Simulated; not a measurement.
Reactions of C4H11Al, SMILES `C[CH2][AlH][CH2]C`.

Computed with an electronic-structure code on PBE0-D4/def2-TZVP structures; ΔE is electronic, products minus reactants. CCSD(T)/CBS is the MP2 limit (def2-TZVPP, def2-QZVPP) plus CCSD(T) − MP2 in def2-TZVPP, frozen cores. This one scheme is used for every species. DFT in def2-TZVPP. B3LYP here is the variant with VWN-RPA as its local correlation; programs differ in this. def2 core potentials past Kr. For Br, I, Se outer-core shells are correlated without core-valence functions, which leaves a few kJ/mol of doubt a bond. Scalar relativity is left out up to krypton. Each species was taken in one conformer, which may not be the lowest.

| reaction | CCSD(T)/CBS(def2) (kJ/mol) |
| --- | --- |
| `C[CH2][AlH][CH2]C` + HBr → `C[CH2][AlH][Br]` + ethane | -195 |
| `C[CH2][AlH][CH2]C` + HI → `C[CH2][AlH][I]` + ethane | -188 |
| `C[CH2][AlH][CH2]C` + `C=N` → `C=[N][AlH][CH2]C` + ethane | -96 |
| `C[CH2][AlH][CH2]C` → `CC[CH](C)[AlH2]` | ? |
| `C[CH2][AlH][CH2]C` + `[AlH2][O]CCCl` → `C[CH2][AlH][AlH2]` + `CCOCCCl` | ? |
| `C[CH2][AlH][CH2]C` + `NBCl` → `CNBCl` + `C[CH2][AlH][CH3]` | 12 |
| `C[CH2][AlH][CH2]C` + `NCO[SiH3]` → `C[CH2][AlH][CH2]N` + `CCO[SiH3]` | 28 |
| `C[CH2][AlH][CH2]C` + H₂O → `C[CH2][AlH][OH]` + ethane | -159 |
| `C[CH2][AlH][CH2]C` + H₂Se → `C[CH2][AlH][SeH]` + ethane | -154 |
| `C[CH2][AlH][CH2]C` + `C=C(O)F` → `C[CH2][AlH2]` + `CC/C=C(/O)F` | ? |

(1) Fill in the missing values. (Best estimate.)

Largest T1 diagnostic: 0.012, for `C=[N][AlH][CH2]C`.

Answers

(1) The calculation gave: `C[CH2][AlH][CH2]C` → `CC[CH](C)[AlH2]`: +32.0 kJ/mol; `C[CH2][AlH][CH2]C` + `[AlH2][O]CCCl` → `C[CH2][AlH][AlH2]` + `CCOCCCl`: +194.7 kJ/mol; `C[CH2][AlH][CH2]C` + `C=C(O)F` → `C[CH2][AlH2]` + `CC/C=C(/O)F`: +22.3 kJ/mol.

Wall times of runs on species here (2 to 16 atoms): PBE0-D4/def2-TZVPP single point (25 runs), 0.2 to 7 s each on 2 to 4 threads, plus one NVIDIA H100 GPU for one of the runs; PBE0-D4/def2-TZVP vibrational analysis (22 runs), 0.8 s to 5 min each on 2 to 4 threads, plus one NVIDIA H100 GPU for one of the runs. They ran on various AMD EPYC, Arm Neoverse and Intel Xeon processors (where recorded). Some hosts and some GPUs were shared, and the program was a development build.
